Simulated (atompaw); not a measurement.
# Scattering properties, PAW (atompaw) potential for Mg

magnesium (Mg), PAW, made with atompaw 4.2.0.5 (PBEsol, non-relativistic). Core [He], reference 2s2 2p6 3s2 3p0. Waves: 2s (bound): rc 1.10 bohr; 3s (bound): rc 1.40 bohr; 2p (bound): rc 0.75 bohr; 3p (bound, empty): rc 1.30 bohr; 3d channel at 0.05 Ry: rc 1.40 bohr. Local part: troulliermartins scheme with l = 3 at 1 Ry, radius 1.15 bohr. Core correction: smooth core density matched at 1.10 bohr. Augmentation charge: gaussian compensation charge, radius 1.05 bohr; PAW radius 1.40 bohr; waves and projectors: custom polynom2 7 10 vanderbiltortho.

The phase is arctan(r·u′/u) with u = r·R(r), unwrapped; energies in Ry, scanned from -8 to 5 Ry. A pole is an energy at which the radial function vanishes at the test radius. The pseudo phase is shifted by a multiple of π to meet the all-electron one at the reference energy, and phase errors are pseudo minus all-electron; the curves can meet again beyond the range given. Levels narrower than the energy grid can be missing from the lists of poles.

| channel | radius (bohr) | reference energy (Ry) | poles, all-electron | poles, pseudo | unbroken range about the reference energy with phases within 0.05 rad | phase error 1 Ry above the reference energy (rad) |
| --- | --- | --- | --- | --- | --- | --- |
| s | 1.41 | -0.34 | -5.24 | -5.25 | below 2.3 | -0.002 |
| p | 1.41 | -0.10 | -2.81 | -2.81 | below 2.2 | -0.003 |
| d | 1.41 | 0.05 | none | 0.86 | below 0.8 | -3.132 |

A Bessel basis up to 400 Ry misses an occupied level by 3.33 Ry, so cutoffs and ghosts were not judged.

Phases in the d channel:

```
E (Ry)  all-electron  pseudo
 -8.00         1.339   1.349
 -7.76         1.336   1.346
 -7.52         1.333   1.343
 -7.28         1.329   1.340
 -7.04         1.326   1.336
 -6.80         1.323   1.333
 -6.56         1.319   1.329
 -6.32         1.315   1.325
 -6.08         1.311   1.321
 -5.84         1.307   1.317
 -5.60         1.303   1.312
 -5.36         1.299   1.307
 -5.12         1.294   1.302
 -4.88         1.289   1.297
 -4.64         1.284   1.292
 -4.40         1.278   1.286
 -4.16         1.273   1.280
 -3.92         1.267   1.274
 -3.68         1.260   1.267
 -3.44         1.253   1.260
 -3.20         1.246   1.252
 -2.96         1.238   1.244
 -2.72         1.230   1.235
 -2.48         1.221   1.226
 -2.24         1.212   1.216
 -2.00         1.202   1.205
 -1.76         1.190   1.193
 -1.52         1.179   1.181
 -1.28         1.166   1.167
 -1.04         1.151   1.153
 -0.80         1.136   1.137
 -0.56         1.119   1.119
 -0.32         1.100   1.100
 -0.08         1.079   1.079
  0.16         1.055   1.055
  0.40         1.028   1.028
  0.64         0.998   0.998
  0.88         0.964  -2.155
  1.12         0.924  -2.208
  1.36         0.878  -2.251
  1.60         0.824  -2.299
  1.84         0.760  -2.354
  2.08         0.684  -2.417
  2.32         0.594  -2.489
  2.56         0.486  -2.571
  2.80         0.358  -2.666
  3.04         0.208  -2.774
  3.28         0.041  -2.894
  3.52        -0.139  -3.025
  3.76        -0.320  -3.164
  4.00        -0.491  -3.305
  4.24        -0.645  -3.443
  4.48        -0.778  -3.574
  4.72        -0.891  -3.693
  4.96        -0.986  -3.800
```

The atompaw run behind this took 0.41 s on one thread (processor not recorded).
